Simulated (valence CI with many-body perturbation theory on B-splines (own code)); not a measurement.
## Mt94+: electric-dipole lines

Method: valence CI with perturbative core correlation (CI+MBPT): five valence electrons over a frozen Dirac-Fock core [Ne], a basis of 9 s, 9 p, 8 d, 6 f, 3 g, 1 h functions for each j, with the one-electron correlation potential Σ1, the two-electron term Σ2, the three-electron term Σ3, Breit, model QED; selected CI, second order for the rest (own B-spline code, finite nucleus).

The last digits are not significant, and no measured levels were compared; by estimate large intervals hold to a few tenths of a per cent, small ones and those within an open d or f shell to about a per cent. Among the levels kept, up to 620 cm⁻¹ of a level comes from second order outside the variational space, and about a tenth of that is noise between levels of different J, which matters for small intervals.

Lines 101 to 150 of 223 in falling wavelength, among levels below 3956.4 eV, chosen from the strongest by gf and those to the six lowest levels. Wavelengths and rates use the calculated energies. Electric multipoles are in the length gauge, E1 and E2 with the static RPA response of the core. Weak lines are less certain than strong ones. Lines between different terms over intervals too small for the method are left out, as are lines whose strength nearly cancels. The highest levels of a list are the least certain.

Levels are named by their leading jj configuration (3d3/2^4 stands for four electrons in 3d with j = 3/2), which in mixed levels can hold well under half, so a name can repeat and another be missing. Letters in brackets count levels of one name in rising energy.

```csv
λ vac (Å),Upper,Lower,A (s⁻¹),S (a.u.) with core polarisation,S without
15.56,(3s 3p1/2^2 3p3/2 3d5/2) J=7/2 [b],(3s^2 3p1/2 3p3/2 3d3/2) J=5/2 [b],1.81e+11,2.70e-03,2.72e-03
15.31,(3s^2 3p1/2 3d3/2 3d5/2) J=1/2,(3s^2 3p1/2 3p3/2 3d3/2) J=1/2 [c],1.65e+11,5.84e-04,5.89e-04
15.00,(3s^2 3p1/2 3d3/2 3d5/2) J=5/2 [b],(3s^2 3p1/2 3p3/2 3d3/2) J=5/2 [b],8.67e+10,8.67e-04,8.74e-04
14.84,(3s^2 3p1/2 3p3/2 3d5/2) J=3/2 [a],(3s^2 3p1/2 3p3/2^2) J=1/2,1.42e+10,9.18e-05,9.25e-05
14.78,(3s^2 3p1/2 3p3/2 3d5/2) J=7/2 [a],(3s^2 3p1/2 3p3/2^2) J=5/2,7.56e+09,9.64e-05,9.71e-05
14.60,(3s 3p1/2^2 3p3/2 3d5/2) J=3/2 [a],(3s^2 3p1/2 3p3/2 3d3/2) J=3/2 [b],1.63e+11,1.00e-03,1.01e-03
14.43,(3s 3p1/2^2 3p3/2 3d5/2) J=3/2 [a],(3s^2 3p1/2 3p3/2 3d3/2) J=1/2 [a],1.36e+11,8.06e-04,8.12e-04
14.38,(3s^2 3p1/2 3p3/2 3d5/2) J=3/2 [a],(3s^2 3p1/2 3p3/2^2) J=5/2,1.92e+11,1.13e-03,1.14e-03
14.29,(3s^2 3p1/2 3p3/2 3d5/2) J=5/2 [a],(3s^2 3p1/2 3p3/2^2) J=5/2,1.25e+12,1.08e-02,1.09e-02
14.27,(3s^2 3p1/2 3d3/2 3d5/2) J=5/2 [a],(3s^2 3p1/2 3p3/2 3d3/2) J=7/2,6.02e+10,5.18e-04,5.22e-04
14.24,(3s^2 3p1/2 3d3/2 3d5/2) J=7/2 [a],(3s^2 3p1/2 3p3/2 3d3/2) J=7/2,5.66e+11,6.44e-03,6.49e-03
14.21,(3s^2 3p1/2 3d3/2 3d5/2) J=5/2 [c],(3s^2 3p1/2 3p3/2 3d3/2) J=3/2 [c],2.63e+12,2.23e-02,2.25e-02
14.20,(3s 3p1/2^2 3p3/2 3d5/2) J=3/2 [a],(3s^2 3p1/2 3p3/2 3d3/2) J=3/2 [a],7.66e+11,4.33e-03,4.37e-03
14.12,(3s^2 3p1/2 3p3/2 3d5/2) J=3/2 [a],(3s^2 3p1/2 3p3/2^2) J=3/2,1.71e+12,9.48e-03,9.56e-03
14.03,(3s^2 3p1/2 3p3/2 3d5/2) J=5/2 [a],(3s^2 3p1/2 3p3/2^2) J=3/2,5.91e+11,4.83e-03,4.87e-03
14.02,(3s 3p1/2^2 3p3/2 3d5/2) J=5/2,(3s 3p1/2^2 3p3/2^2) J=5/2,1.82e+12,1.48e-02,1.49e-02
13.99,(3s^2 3p1/2^2 3d5/2) J=5/2,(3s^2 3p1/2^2 3p3/2) J=3/2,2.69e+12,2.18e-02,2.20e-02
13.99,(3s 3p1/2^2 3p3/2 3d5/2) J=1/2,(3s^2 3p1/2 3p3/2 3d3/2) J=1/2 [b],1.69e+11,4.56e-04,4.60e-04
13.99,(3s^2 3p1/2 3d3/2 3d5/2) J=5/2 [a],(3s^2 3p1/2 3p3/2 3d3/2) J=5/2 [a],7.35e+11,5.96e-03,6.00e-03
13.98,(3s^2 3p1/2 3d3/2 3d5/2) J=3/2 [b],(3s^2 3p1/2 3p3/2 3d3/2) J=3/2 [c],6.57e+11,3.54e-03,3.57e-03
13.98,(3s^2 3p1/2 3p3/2 3d5/2) J=3/2 [b],(3s^2 3p1/2 3p3/2^2) J=1/2,2.62e+12,1.41e-02,1.42e-02
13.96,(3s^2 3p1/2 3d3/2 3d5/2) J=7/2 [a],(3s^2 3p1/2 3p3/2 3d3/2) J=5/2 [a],2.19e+12,2.36e-02,2.37e-02
13.95,(3s 3p1/2^2 3p3/2 3d5/2) J=3/2 [b],(3s^2 3p1/2 3p3/2 3d3/2) J=1/2 [b],1.24e+12,6.66e-03,6.71e-03
13.94,(3s^2 3p1/2 3d3/2 3d5/2) J=5/2 [b],(3s^2 3p1/2 3p3/2 3d3/2) J=3/2 [b],2.30e+12,1.84e-02,1.86e-02
13.93,(3s^2 3p1/2 3p3/2 3d5/2) J=1/2,(3s^2 3p1/2 3p3/2^2) J=1/2,3.16e+12,8.42e-03,8.48e-03
13.93,(3s^2 3p1/2 3d3/2 3d5/2) J=9/2,(3s^2 3p1/2 3p3/2 3d3/2) J=7/2,2.73e+12,3.64e-02,3.67e-02
13.91,(3s^2 3p1/2 3p3/2 3d5/2) J=5/2 [b],(3s^2 3p1/2 3p3/2^2) J=5/2,8.65e+11,6.90e-03,6.96e-03
13.91,(3s^2 3p1/2 3d3/2 3d5/2) J=3/2 [a],(3s^2 3p1/2 3p3/2 3d3/2) J=3/2 [b],1.37e+12,7.27e-03,7.33e-03
13.88,(3s^2 3p1/2 3d3/2 3d5/2) J=3/2 [a],(3s^2 3p1/2 3p3/2 3d3/2) J=1/2 [b],5.32e+11,2.81e-03,2.83e-03
13.86,(3s 3p1/2^2 3p3/2 3d5/2) J=1/2,(3s^2 3p1/2 3p3/2 3d3/2) J=1/2 [a],2.33e+12,6.13e-03,6.18e-03
13.85,(3s^2 3p1/2 3d3/2 3d5/2) J=3/2 [b],(3s^2 3p1/2 3p3/2 3d3/2) J=1/2 [c],2.03e+12,1.06e-02,1.07e-02
13.84,(3s 3p1/2^2 3p3/2 3d5/2) J=7/2 [a],(3s 3p1/2^2 3p3/2^2) J=5/2,2.87e+12,3.00e-02,3.03e-02
13.82,(3s 3p1/2^2 3p3/2 3d5/2) J=3/2 [b],(3s^2 3p1/2 3p3/2 3d3/2) J=1/2 [a],1.08e+12,5.63e-03,5.67e-03
13.82,(3s^2 3p1/2 3d3/2 3d5/2) J=5/2 [a],(3s^2 3p1/2 3p3/2 3d3/2) J=3/2 [a],2.56e+12,2.00e-02,2.01e-02
13.80,(3s^2 3p1/2 3p3/2 3d5/2) J=7/2 [b],(3s^2 3p1/2 3p3/2^2) J=5/2,4.52e+12,4.69e-02,4.72e-02
13.79,(3s^2 3p1/2 3d3/2 3d5/2) J=1/2,(3s^2 3p1/2 3p3/2 3d3/2) J=3/2 [b],5.26e+11,1.36e-03,1.37e-03
13.77,(3s^2 3p1/2 3d3/2 3d5/2) J=1/2,(3s^2 3p1/2 3p3/2 3d3/2) J=1/2 [b],2.16e+12,5.57e-03,5.61e-03
13.75,(3s^2 3p1/2 3d3/2 3d5/2) J=3/2 [a],(3s^2 3p1/2 3p3/2 3d3/2) J=1/2 [a],4.99e+11,2.56e-03,2.58e-03
13.74,(3s^2 3p1/2 3d3/2 3d5/2) J=5/2 [b],(3s^2 3p1/2 3p3/2 3d3/2) J=5/2 [a],5.35e+11,4.11e-03,4.14e-03
13.72,(3s 3p1/2^2 3p3/2 3d5/2) J=3/2 [a],(3s 3p1/2^2 3p3/2^2) J=5/2,3.72e+11,1.89e-03,1.91e-03
13.72,(3s^2 3p1/2 3d3/2 3d5/2) J=3/2 [a],(3s^2 3p1/2 3p3/2 3d3/2) J=5/2 [a],3.33e+11,1.70e-03,1.71e-03
13.67,(3s^2 3p1/2 3p3/2 3d5/2) J=5/2 [b],(3s^2 3p1/2 3p3/2^2) J=3/2,4.34e+12,3.28e-02,3.31e-02
13.67,(3s^2 3p1/2 3d3/2 3d5/2) J=5/2 [c],(3s^2 3p1/2 3p3/2 3d3/2) J=5/2 [b],3.03e+11,2.29e-03,2.31e-03
13.65,(3s 3p1/2^2 3p3/2 3d5/2) J=1/2,(3s^2 3p1/2 3p3/2 3d3/2) J=3/2 [a],2.66e+11,6.69e-04,6.74e-04
13.65,(3s^2 3p1/2 3d3/2 3d5/2) J=7/2 [b],(3s^2 3p1/2 3p3/2 3d3/2) J=5/2 [b],2.73e+12,2.75e-02,2.77e-02
13.64,(3s^2 3p1/2 3d3/2 3d5/2) J=1/2,(3s^2 3p1/2 3p3/2 3d3/2) J=1/2 [a],2.72e+11,6.81e-04,6.87e-04
13.61,(3s 3p1/2^2 3p3/2 3d5/2) J=3/2 [b],(3s^2 3p1/2 3p3/2 3d3/2) J=3/2 [a],2.39e+11,1.19e-03,1.20e-03
13.58,(3s^2 3p1/2 3d3/2 3d5/2) J=5/2 [b],(3s^2 3p1/2 3p3/2 3d3/2) J=3/2 [a],4.97e+11,3.68e-03,3.71e-03
13.57,(3s^2 3p1/2 3p3/2 3d5/2) J=3/2 [b],(3s^2 3p1/2 3p3/2^2) J=5/2,3.58e+11,1.77e-03,1.78e-03
13.55,(3s 3p1/2^2 3p3/2 3d5/2) J=7/2 [b],(3s 3p1/2^2 3p3/2^2) J=5/2,1.20e+12,1.18e-02,1.18e-02
```

The calculation behind this needed 2.6 min (wall time) on one thread of Arm Neoverse V2. The host was shared, so the time is rough.
